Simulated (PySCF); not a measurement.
Nuclear quadrupole coupling in `C[O][AlH2-][N](C)C`

Compound: C3H11AlNO (charge -1).
Structure used (PBE0-D3(BJ)/def2-SVP), in Å, numbered top down from 1:
```
atom  x, y, z in Å
C1     2.8499    0.2623   -0.9772
O2     1.6326    0.4278   -0.3878
Al3    0.6051   -0.8434    0.3396
N4    -1.0754   -0.0300    0.4364
C5    -1.3033    1.3490    0.1770
C6    -2.2514   -0.7410    0.7875
H7     3.1512    1.1623   -1.5619
H8     3.6845    0.0842   -0.2546
H9     2.8942   -0.5925   -1.6950
H10    1.1877   -1.2814    1.8194
H11    0.5596   -2.1762   -0.6330
H12   -2.0412    1.5257   -0.6478
H13   -0.3602    1.8348   -0.1197
H14   -1.7127    1.9102    1.0570
H15   -3.0503   -0.6962    0.0026
H16   -2.7438   -0.3714    1.7245
H17   -2.0336   -1.8122    0.9493
```

Field gradients from the PBE0/pcSseg-1 density (PySCF, non-relativistic), principal values in atomic units, ordered |Vxx| ≤ |Vyy| ≤ |Vzz|:

```
atom      Vxx      Vyy      Vzz
  O2  -0.6904  -1.1596   1.8501
 Al3  -0.0515  -0.1533   0.2048
  N4   0.2014   0.9298  -1.1312
```

**Question.** Find the asymmetry η = (Vxx − Vyy)/Vzz and the couplings χ = eQV/h (234.96 MHz × Q in barn × V in au), with Q(17O) = −0.0256 b, Q(27Al) = 0.1466 b, Q(14N) = 0.02044 b.

**Answer.** 
```json
{"atom": "O2", "environment": "oxygen bonded to Al and C", "nucleus": "17O", "η": "0.25", "χzz (MHz)": "-11.13", "χxx (MHz)": "4.15", "χyy (MHz)": "6.98"}
{"atom": "Al3", "environment": "aluminium bonded to N, O and 2 H", "nucleus": "27Al", "η": "0.50", "χzz (MHz)": "7.06", "χxx (MHz)": "-1.77", "χyy (MHz)": "-5.28"}
{"atom": "N4", "environment": "nitrogen bonded to Al and 2 C", "nucleus": "14N", "η": "0.64", "χzz (MHz)": "-5.43", "χxx (MHz)": "0.97", "χyy (MHz)": "4.47"}
```

The tensor is traceless: Vxx + Vyy + Vzz = 0.

**Question.** What is Vzz at Al3 in SI units (1 au = 9.71736 × 10²¹ V/m²)?

**Answer.** 0.2048 au = 1.990 × 10²¹ V/m².

Were the hydrogens deuterons (Q(2H) = 0.00286 b), χzz would run from 63 kHz (H11 and H10) to 192 kHz (H17).

Geometry: PBE0-D3(BJ)/def2-SVP, one conformer, isolated ion. The pcSseg-1 basis has no diffuse functions, a weakness for an anion. The small basis limits the accuracy of the gradients.

These values come from a run that also computed NMR shieldings. Time: 19 s. Hardware: Arm Neoverse V1, one thread (shared host).
